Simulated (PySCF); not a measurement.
Dipole moment (D) of eight silicon and germanium compounds: PBE beside CAM-B3LYP, computed with PySCF for isolated molecules in the bases named; differences from unrounded values. The eight are the first of their class met in an unordered collection, after screening for sound electronic states; none was chosen by its value, except that the dipole had to exceed 0.05 D. Each molecule has one DFT geometry for both levels.

```
molecule                                                                basis  CAM-B3LYP
------------------------------------------------------------------  ---------  ---------
GeFCl2Br, SMILES [F][Ge]([Cl])([Cl])[Br]                            def2-TZVP       1.15
C2H6ClNSi2, SMILES N[SiH2]C#C[SiH2]Cl                               def2-TZVP       0.82
Si(Cl)(Br)(Me)(NH2) (CH5BrClNSi), SMILES C[Si](N)(Cl)Br             def2-TZVP       2.53
H₁₀N₂Si₃, SMILES N[SiH2]N[SiH2][SiH3]                               def2-TZVP       1.55
(methylsilylamino)silylmethane (C₂H₁₁NSi₂), SMILES C[SiH2]N[SiH2]C  def2-TZVP       1.47
Si(CF3)(H)2(OH) (CH3F3OSi), SMILES FC([SiH2]O)(F)F                  def2-TZVP       2.07
C3H8N2Si, SMILES C1N=C([C@@H]1N)[SiH3]                              def2-TZVP       2.08
C₄H₉FSi, SMILES C1C([SiH3])(F)CC1                                   def2-TZVP       1.76
```

Problem. Estimate the PBE values and say how PBE differs from CAM-B3LYP over the set. (The exact figures need the calculation; the answer reports its results.)

Solution. 
```tsv
molecule	PBE	difference
GeFCl2Br, SMILES [F][Ge]([Cl])([Cl])[Br]	1.05	-0.10
C2H6ClNSi2, SMILES N[SiH2]C#C[SiH2]Cl	0.98	0.17
Si(Cl)(Br)(Me)(NH2) (CH5BrClNSi), SMILES C[Si](N)(Cl)Br	2.48	-0.04
H₁₀N₂Si₃, SMILES N[SiH2]N[SiH2][SiH3]	1.68	0.13
(methylsilylamino)silylmethane (C₂H₁₁NSi₂), SMILES C[SiH2]N[SiH2]C	1.56	0.08
Si(CF3)(H)2(OH) (CH3F3OSi), SMILES FC([SiH2]O)(F)F	1.84	-0.23
C3H8N2Si, SMILES C1N=C([C@@H]1N)[SiH3]	2.04	-0.04
C₄H₉FSi, SMILES C1C([SiH3])(F)CC1	1.62	-0.14
```
PBE lies below CAM-B3LYP in 5 and above it in 3 of the eight; the mean signed difference is -0.02 and the largest -0.23 D.
